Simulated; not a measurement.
A set of 12 reactions (ligand exchange), with CCSD(T)/CBS values in kJ/mol:

| reaction | ΔE |
| --- | --- |
| `[NH2][SnH]([OH])[CH]=O` + H–F → `[NH2][SnH]([OH])[F]` + `C=O` | -91.9 |
| `[BH2][Al]1[SiH2][S]1` + HBr → `[Br][Al]1[SiH2][S]1` + BH₃ | -166.3 |
| `[AlH2][NH]CS` + `O[SiH3]` → `[AlH2][O][SiH3]` + `NCS` | -57.2 |
| `[CH3][GeH]([F])[SiH3]` + HBr → `[CH3][GeH]([F])[Br]` + SiH₄ | -81.1 |
| `[NH2][Mg][OH]` + `O[SiH3]` → `[OH][Mg][O][SiH3]` + NH₃ | -104.2 |
| `[OH][GeH]([Cl])[CH2]Cl` + HCl → `Cl[CH2][GeH]([Cl])[Cl]` + H₂O | -36.1 |
| `CCC[SiH2]O` + HCl → `CCC[SiH2]Cl` + H₂O | -18.3 |
| `[AlH2][CH2]CI` + `C/C=C/N` → `C/C=C\[NH][AlH2]` + `CCI` | -116.4 |
| `[F][Ti]([F])([Cl])[SeH]` + H₂S → `[F][Ti]([F])([SH])[Cl]` + H₂Se | 9.3 |
| `C[CH2][SbH][SiH3]` + H–F → `[F][SbH][SiH3]` + `CC` | -41.8 |
| `[NH2][AlH][OH]` + `BO` → `B[O][AlH][NH2]` + H₂O | -2.2 |
| `BSBC` + `[SH][GaH][Cl]` → `B[S][GaH][Cl]` + `CBS` | -14.3 |

Gas-phase electronic energies from the program, PBE0-D4/def2-TZVP geometries. CCSD(T)/CBS is the MP2 limit (def2-TZVPP, def2-QZVPP) plus CCSD(T) − MP2 in def2-TZVPP, frozen cores. This one scheme is used for every species. Double bonds are as drawn, so ΔE can hold a change between cis and trans. Functionals use def2-TZVPP. B3LYP here is the variant with VWN-RPA as its local correlation; programs differ in this. Elements past krypton have def2 core potentials. For Br, Ga, Ge, I, Mg, Sb, Se, Sn, Ti outer-core shells are correlated without core-valence functions, which leaves a few kJ/mol of doubt a bond. Scalar relativity is left out up to krypton. One conformer a species, not always the lowest.

Question: Give the mean, mean absolute and largest difference (level minus CCSD(T)/CBS, kJ/mol) for: PBE-D4, PBE0-D4, ωB97X-V, ωB97M-V, PBE0, B3LYP, MP2/def2-TZVPP, SCS-MP2/def2-TZVPP, CCSD/def2-TZVPP, HF/def2-QZVPP, MP2/def2-QZVPP, SCS-MP2/def2-QZVPP, HF/CBS(def2), MP2/CBS(def2). (Estimate.)

Answer: Computed: 
| level | mean | mean absolute | largest |
| --- | --- | --- | --- |
| PBE-D4 | 4.6 | 8.4 | 22.7 |
| PBE0-D4 | 2.2 | 4.9 | 11.0 |
| ωB97X-V | -1.3 | 4.8 | -19.8 |
| ωB97M-V | -0.7 | 3.7 | -14.3 |
| PBE0 | 1.7 | 5.1 | -12.7 |
| B3LYP | -1.5 | 6.4 | -33.1 |
| MP2/def2-TZVPP | 0.4 | 4.7 | 16.6 |
| SCS-MP2/def2-TZVPP | -1.1 | 3.9 | -9.3 |
| CCSD/def2-TZVPP | 0.7 | 2.4 | 6.7 |
| HF/def2-QZVPP | -10.5 | 13.7 | -38.8 |
| MP2/def2-QZVPP | -1.1 | 3.6 | -12.8 |
| SCS-MP2/def2-QZVPP | -2.6 | 3.6 | -10.7 |
| HF/CBS(def2) | -10.7 | 13.9 | -39.5 |
| MP2/CBS(def2) | -1.6 | 4.1 | -14.4 |

The largest T1 diagnostic in the set is 0.025, for `[F][Ti]([F])([SH])[Cl]` (customary mark 0.02).

CCSD(T)/CBS is a level of theory with its own doubt, and the functionals carry their triple-zeta basis error, so these figures describe this set and don't rank the functionals.

Wall-clock times of runs on species here (2 to 15 atoms): PBE-D4/def2-TZVPP single point (42 runs), 0.2 to 4 s each on 2 to 4 threads; B97M-V/def2-TZVPP single point (37 runs), 0.45 to 16 s each on 2 to 4 threads; CCSD(T)/def2-QZVPP single point (14 runs), 0.75 s to 4.8 min each on 2 threads, plus one NVIDIA H100 GPU for 2 of the runs; wB97M-V/def2-TZVPP single point (42 runs), 0.55 to 20 s each on 2 to 4 threads; PBE0-D4/def2-TZVP relaxation (42 runs), 0.6 to 50 s each on 2 to 4 threads; PBE0-D4/def2-TZVP vibrational analysis (37 runs), 0.8 s to 3.1 min each on 2 to 4 threads. They ran on various AMD EPYC, Arm Neoverse and Intel Xeon processors (where recorded). Some hosts and some GPUs were shared, and the program was a development build.
